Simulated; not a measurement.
Ideal-gas functions of Cl2HOSTa (`[OH][Ta](=[S])([Cl])[Cl]`) at 298.15 K and 1 bar, from a frequency run at PBE0-D4/def2-TZVP.

Molar mass 300.93 g/mol, point group Cs (symmetry number 1), electronic degeneracy 1, moments of inertia 321.437, 363.011, 464.675 u Å². Harmonic wavenumbers (cm⁻¹, unscaled): 107, 132, 142, 162, 197, 394, 398, 425, 537, 557, 747, 3911.

Use S(trans) = R[1.5 ln M + 2.5 ln T − 1.1517]; rotational temperatures θ = 24.2544 K / I; S(rot) = R[ln(√π/σ · √(T³/θAθBθC)) + 1.5]; for each mode x = 1.438777 ν̃/T, S = R[x/(eˣ − 1) − ln(1 − e⁻ˣ)] and H = RT x/(eˣ − 1); 1 cm⁻¹ = 0.0119627 kJ/mol; R = 8.31446 J/(mol·K).

Task: By hand: the entropy, in J/(mol·K).

Result: Translation 180.0. Rotation: θ = 0.0755, 0.0668, 0.0522 K, giving 122.6. Vibration, mode by mode: 13.90, 12.20, 11.62, 10.57, 9.04, 4.12, 4.06, 3.66, 2.39, 2.22, 1.07, 0.00, in all 74.9. Electronic 0.0. Sum 377.5 J/(mol·K).

Task: By hand: H − E and G − E in kJ/mol, counted from the electronic energy.

Result: Zero-point energy ½ × 7709 × 0.0119627 = 46.1; thermal vibration 12.2; translation, rotation and pV give 4 RT = 9.9. H − E = 68.2 kJ/mol, and G − E = 68.2 − 298.15 × 377.5/1000 = -44.4 kJ/mol.

Vibration gives 20 % of the entropy, 37.7 J/(mol·K) of it from the modes under 150 cm⁻¹: soft modes count most, and the harmonic formula is weakest for them. The sum counts one conformer and one mirror image; others add a mixing term.

Wall times of runs on this molecule (6 atoms): PBE0-D4/def2-TZVP relaxation, 25 s; PBE0-D4/def2-TZVP vibrational analysis, 87 s. They ran on 4 threads of AMD EPYC 7B13. The hosts were shared, and the program was a development build.
